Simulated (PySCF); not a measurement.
Isomers of C5H8ClF3Si, mass 188.004 u with the commonest isotopes. Level of theory: PBE0/pcSseg-1 in PySCF (dipole) on a GFN2-xTB geometry, gas phase. One conformer each, none proved a minimum here; rigid rotors.

Problem. Order these by rotational constant C, largest first.
A. `[F:1][C:2]([F:3])([F:4])[Si@@H:5]1[CH2:6][CH2:7][C@H:8]([Cl:9])[CH2:10]1` with C2–Si5–C6–C7 -128°, Si5–C6–C7–C8 36°, C6–C7–C8–Cl9 67°, C7–C8–C10–Si5 38°
B. `[CH3:1]/[C:2]([SiH3:3])=[C:4](/[Cl:5])[CH2:6][C:7]([F:8])([F:9])[F:10]` with C2–C4–C6–C7 -89°
C. `[F:1][C:2]([F:3])([F:4])[SiH2:5][C:6]1([Cl:7])[CH2:8][CH2:9][CH2:10]1` with C2–Si5–C6–Cl7 180°, Si5–C6–C8–C9 108°, C6–C8–C9–C10 14°, C8–C9–C10–C6 -14°, Si5–C6–C10–C9 -108°
D. `[F:1][SiH2:2][C@:3]1([CH:4]([F:5])[F:6])[CH2:7][C@H:8]([Cl:9])[CH2:10]1` with F1–Si2–C3–C4 55°, Si2–C3–C4–F5 177°, Si2–C3–C7–C8 -108°, C3–C7–C8–Cl9 106°, C7–C8–C10–C3 9°, Si2–C3–C10–C8 108°
E. `[CH3:1][CH2:2][C@:3]([SiH3:4])([Cl:5])[C:6]([F:7])=[C:8]([F:9])[F:10]` with C1–C2–C3–Si4 -64°, C2–C3–C6–F7 -127°
F. `[F:1][C:2]([F:3])([F:4])[Si@H:5]([CH2:6][Cl:7])[CH:8]1[CH2:9][CH2:10]1` with C2–Si5–C6–Cl7 179°, C2–Si5–C8–C9 -176°

Solution. E (691.3 MHz), A (627.2 MHz), C (546.4 MHz), D (532.9 MHz), B (502.9 MHz), F (475.3 MHz).

Problem. Order these by dipole moment, largest first.
A. `[CH2:1]=[C:2]([CH2:3][Cl:4])[C@@H:5]([SiH3:6])[C:7]([F:8])([F:9])[F:10]` with C1–C2–C3–Cl4 -109°, C1–C2–C5–Si6 107°
B. `[F:1][C:2]([F:3])([F:4])[Si@H:5]([CH2:6][Cl:7])[CH:8]1[CH2:9][CH2:10]1` with C2–Si5–C6–Cl7 179°, C2–Si5–C8–C9 -176°
C. `[CH3:1]/[C:2](=[CH:3]\[Cl:4])[C@@H:5]([SiH3:6])[C:7]([F:8])([F:9])[F:10]` with C1–C2–C5–Si6 95°
D. `[F:1][SiH2:2][C@:3]1([CH:4]([F:5])[F:6])[CH2:7][C@H:8]([Cl:9])[CH2:10]1` with F1–Si2–C3–C4 55°, Si2–C3–C4–F5 177°, Si2–C3–C7–C8 -108°, C3–C7–C8–Cl9 106°, C7–C8–C10–C3 9°, Si2–C3–C10–C8 108°
E. `[F:1][C:2]([F:3])([F:4])[Si@@H:5]1[CH2:6][CH2:7][C@H:8]([Cl:9])[CH2:10]1` with C2–Si5–C6–C7 -128°, Si5–C6–C7–C8 36°, C6–C7–C8–Cl9 67°, C7–C8–C10–Si5 38°
F. `[CH3:1][CH2:2][C@:3]([SiH3:4])([Cl:5])[C:6]([F:7])=[C:8]([F:9])[F:10]` with C1–C2–C3–Si4 -64°, C2–C3–C6–F7 -127°
G. `[F:1][C:2]([F:3])([F:4])[SiH2:5][C:6]1([Cl:7])[CH2:8][CH2:9][CH2:10]1` with C2–Si5–C6–Cl7 180°, Si5–C6–C8–C9 108°, C6–C8–C9–C10 14°, C8–C9–C10–C6 -14°, Si5–C6–C10–C9 -108°

Solution. E (4.24 D), C (2.59 D), A (2.36 D), F (2.24 D), B (1.61 D), G (1.18 D), D (0.70 D).

Problem. Order these by rotational constant B, smallest first.
A. `[F:1][SiH2:2][C@:3]1([CH:4]([F:5])[F:6])[CH2:7][C@H:8]([Cl:9])[CH2:10]1` with F1–Si2–C3–C4 55°, Si2–C3–C4–F5 177°, Si2–C3–C7–C8 -108°, C3–C7–C8–Cl9 106°, C7–C8–C10–C3 9°, Si2–C3–C10–C8 108°
B. `[CH2:1]=[C:2]([CH2:3][Cl:4])[C@@H:5]([SiH3:6])[C:7]([F:8])([F:9])[F:10]` with C1–C2–C3–Cl4 -109°, C1–C2–C5–Si6 107°
C. `[F:1][C:2]([F:3])([F:4])[SiH2:5][C:6]1([Cl:7])[CH2:8][CH2:9][CH2:10]1` with C2–Si5–C6–Cl7 180°, Si5–C6–C8–C9 108°, C6–C8–C9–C10 14°, C8–C9–C10–C6 -14°, Si5–C6–C10–C9 -108°
D. `[F:1][C:2]([F:3])([F:4])[Si@H:5]([CH2:6][Cl:7])[CH:8]1[CH2:9][CH2:10]1` with C2–Si5–C6–Cl7 179°, C2–Si5–C8–C9 -176°
E. `[CH3:1]/[C:2](=[CH:3]\[Cl:4])[C@@H:5]([SiH3:6])[C:7]([F:8])([F:9])[F:10]` with C1–C2–C5–Si6 95°

Solution. E (619.0 MHz), C (643.2 MHz), D (676.4 MHz), A (720.2 MHz), B (762.8 MHz).

| SMILES | point group | Ia (u·Å²) | Ib (u·Å²) | Ic (u·Å²) | κ | μa (D) | μb (D) | μc (D) |
| --- | --- | --- | --- | --- | --- | --- | --- | --- |
| FC(F)(F)[Si@H](CCl)C1CC1 | C1 | 444.78 | 747.17 | 1063.34 | -0.39 | 1.10 | 1.16 | 0.19 |
| F[SiH2][C@]1(C(F)F)C[C@H](Cl)C1 | C1 | 407.65 | 701.73 | 948.43 | -0.47 | 0.52 | 0.45 | 0.09 |
| FC(F)(F)[Si@@H]1CC[C@H](Cl)C1 | C1 | 328.80 | 711.64 | 805.80 | -0.82 | 2.70 | 3.14 | 0.91 |
| C/C(=C\Cl)[C@@H]([SiH3])C(F)(F)F | C1 | 377.98 | 816.42 | 953.19 | -0.78 | 0.35 | 2.37 | 0.98 |
| CC[C@]([SiH3])(Cl)C(F)=C(F)F | C1 | 429.72 | 694.34 | 731.10 | -0.85 | 1.17 | 0.79 | 1.74 |
| C/C([SiH3])=C(/Cl)CC(F)(F)F | C1 | 328.31 | 818.05 | 1004.92 | -0.78 | 0.99 | 1.43 | 1.76 |
| FC(F)(F)[SiH2]C1(Cl)CCC1 | Cs | 313.05 | 785.73 | 924.89 | -0.82 | 1.00 | 0.63 | 0.00 |
| C=C(CCl)[C@@H]([SiH3])C(F)(F)F | C1 | 404.21 | 662.50 | 739.29 | -0.72 | 1.02 | 1.34 | 1.66 |

Cost: 8 timed runs behind this (PBE0/pcSseg-1 NMR shielding; inputs of 18 atoms) took 55 s to 1.8 min of wall time each (median 92 s), on one thread of Arm Neoverse N1 or Arm Neoverse V2. The hosts were shared, so the times are rough.
